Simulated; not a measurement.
Problem. Charge is removed step by step from the 3p down level of Ni+, starting from [Ne] 3s2 3p(up 3, down 3) 3d9. All-electron calculation, non-relativistic Kohn-Sham, PBE, spin-polarised, spherical densities, point nucleus; open shells are filled with parallel spins first. Program: a radial shooting solver on a logarithmic mesh with Libxc functionals. At the starting occupation the eigenvalue is -73.345 eV. Estimate the energy to remove one whole electron from this level, the eigenvalue at the end, and how far E(n) bends from a straight line.

Solution. Delta-SCF 81.345 eV; final eigenvalue -89.967 eV; the deviation from the straight line is -2.083 eV at 0.5 electron removed, the largest on the grid computed. Slater's transition state (half an electron removed) gives 81.190 eV. Integrating minus the eigenvalue over the occupation (Janak's theorem) gives 81.345 eV. The mean slope of the eigenvalue, de/dn, is 16.6 eV per electron.

Timing: 9 timed runs behind this took 0.17 to 0.18 s of wall time each (median 0.17 s), on one thread (processor not recorded).
